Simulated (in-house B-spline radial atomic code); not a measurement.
The numbers below are computed, except where a source is named.
C6 from the polarisability at imaginary frequency: neutral nobelium

TDHF linear response of the closed shell [Rn] 5f14 7s2, from a B-spline radial code for spherical atoms; scalar-relativistic (spin-free one-electron X2C), finite nucleus, no spin-orbit coupling; shells from n = 5 respond.

The dispersion coefficient of two like species is C6 = (3/π) ∫ α(iu)² du from 0 to ∞.

| u (hartree) | α(iu) (bohr³) |
| --- | --- |
| 0 | 146.8 |
| 0.03 | 138.7 |
| 0.07 | 112.2 |
| 0.12 | 78.57 |
| 0.2 | 45.89 |
| 0.3 | 27.49 |
| 0.45 | 16.33 |
| 0.7 | 9.663 |
| 1 | 6.539 |
| 1.5 | 4.21 |
| 2.5 | 2.32 |
| 5 | 0.9187 |

Task: Fit one oscillator, α(iu) = α(0)/(1 + u²/ω²), through u = 0.12 and estimate C6.

Result: From α(0)/α(iu) − 1 = 146.8/78.57 − 1 = 0.8684, ω = u/√0.8684 = 0.1288 hartree (3.5 eV). London's formula gives C6 = (3/4) α(0)² ω = 0.75 × 146.8² × 0.1288 = 2081 hartree·bohr⁶, and the oscillator holds f = α(0) ω² = 2.43 electrons, of a sum of oscillator strengths of 46.4.

Task: How does that compare with the full integral?

Result: The program's quadrature over all excitations gives C6 = 2194, so the single oscillator is off by -5.2 %. At the last point the fit gives α = 0.0973 against 0.919: higher excitations, and deeper shells where there are any, keep the true curve higher at large u.

Timing: the calculation behind this took 5.7 s on one thread of Arm Neoverse N1. The host was shared with other jobs.
